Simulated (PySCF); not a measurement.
Molecule: SMILES [O]=[V]([Cl])([Cl])[Cl], Cl3OV.

Atom-mapped SMILES (the numbers label the heavy atoms): `[O:1]=[V:2]([Cl:3])([Cl:4])[Cl:5]`.

Geometry PBE0-D3(BJ)/def2-SVP throughout; GIAO in PySCF 2.14.0 with density-fitted response routines, gas phase, one conformer, non-relativistic; equivalent atoms averaged; functional PBE0.

(1) How do the absolute shieldings σ depend on the basis set? (ppm; last column core-seconds on shared hosts with different chips, so compare them loosely)

(2) Which nucleus moves most, in ppm?

(3) Taking the largest basis, pcSseg-2 (238 functions), as the yardstick, rank the others by their worst heavy-atom deviation.

Answers

(1) 
```
  basis set  functions       O1       V2  Cl3/Cl4/Cl5  core-s
     STO-3G         50   -414.2    497.8        864.9     3.5
      6-31G         75  -1022.5  -1920.8        -37.1     6.9
   pcSseg-0         75  -1182.9  -2077.3        -53.8     5.3
   def2-SVP         99  -1003.0  -1970.2         43.6     8.1
     6-31G*        102   -961.5  -1828.9         39.1     9.9
    cc-pVDZ        111   -993.5  -2032.4         86.6      12
   pcSseg-1        134  -1096.3  -2122.1        -10.4      11
aug-cc-pVDZ        163   -965.7  -2074.5        115.7      18
  def2-TZVP        187  -1048.2  -2025.5         37.0      21
    cc-pVTZ        200  -1029.3  -2046.3        106.4      25
   pcSseg-2        238  -1074.9  -2090.4         57.5      24
```

(2) V2 (V bonded to 3 Cl, O): from -2122.1 ppm with pcSseg-1 to 497.8 ppm with STO-3G. The smallest spread is 768.6 ppm, at O1.

(3) cc-pVTZ 48.9 ppm (200 functions), def2-TZVP 64.9 ppm (187 functions), pcSseg-1 67.9 ppm (134 functions), cc-pVDZ 81.4 ppm (111 functions), aug-cc-pVDZ 109.2 ppm (163 functions), pcSseg-0 111.4 ppm (75 functions), def2-SVP 120.2 ppm (99 functions), 6-31G 169.6 ppm (75 functions), 6-31G* 261.5 ppm (102 functions), STO-3G 2588.2 ppm (50 functions).

A small basis that lands close on one nucleus may do so by chance; judge by the trend and by all nuclei.

Hardware used for the timed runs behind this: one thread of Arm Neoverse V1 or Arm Neoverse V2 (where recorded). Some machines were shared with other jobs.
